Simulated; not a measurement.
Cm4+, configuration [Rn] 5f6 (the NIST ground configuration). All-electron calculation, scalar-relativistic Kohn-Sham, r2SCAN, spin-unpolarised, spherical densities, finite nucleus; meta-GGA in the generalised Kohn-Sham scheme; Fermi nuclear charge, rms radius 5.8153 fm. Program: a radial shooting solver on a logarithmic mesh with Libxc functionals.

Normalised radial functions P(r) = r R(r), r in bohr:

r,5s,5d,6p
0.00125,0.1954,0.0001,0.0039
0.001681,0.2287,0.0001,0.0062
0.002241,0.2610,0.0003,0.0097
0.00299,0.2894,0.0006,0.0152
0.004019,0.3081,0.0013,0.0238
0.005361,0.3068,0.0027,0.0364
0.007208,0.2725,0.0059,0.0552
0.009613,0.1937,0.0122,0.0803
0.01292,0.0567,0.0253,0.1130
0.01724,-0.1254,0.0500,0.1478
0.02299,-0.3201,0.0947,0.1754
0.03091,-0.4523,0.1721,0.1768
0.04123,-0.4052,0.2835,0.1266
0.05543,-0.1005,0.4201,0.0069
0.07393,0.3568,0.5169,-0.1481
0.09861,0.6475,0.4716,-0.2466
0.1326,0.3719,0.1698,-0.1617
0.1768,-0.4045,-0.3264,0.1102
0.2377,-0.9234,-0.7182,0.3404
0.3171,-0.3760,-0.5620,0.2020
0.4229,0.8522,0.1863,-0.2501
0.5686,1.5593,1.0378,-0.5123
0.7583,1.2071,1.3062,-0.1630
1.02,0.4947,0.9453,0.5367
1.36,0.1124,0.4408,0.9355
1.828,0.0120,0.1255,0.8083
2.438,0.0006,0.0213,0.4248
3.252,0.0000,0.0017,0.1319
4.373,0.0000,0.0000,0.0204

5s: eigenvalue -419.72 eV, 4 radial nodes at r = 0.0142, 0.0593, 0.154, 0.348 bohr, <r> = 0.615 bohr, 90 % of the charge inside 0.866 bohr. 5d: eigenvalue -164.07 eV, 2 radial nodes at r = 0.147, 0.398 bohr, <r> = 0.802 bohr, 90 % of the charge inside 1.16 bohr. 6p: eigenvalue -64.003 eV, 4 radial nodes at r = 0.0562, 0.159, 0.364, 0.815 bohr, <r> = 1.60 bohr, 90 % of the charge inside 2.28 bohr.

Timing: the run behind this took 0.15 s of wall time on one thread (processor not recorded).
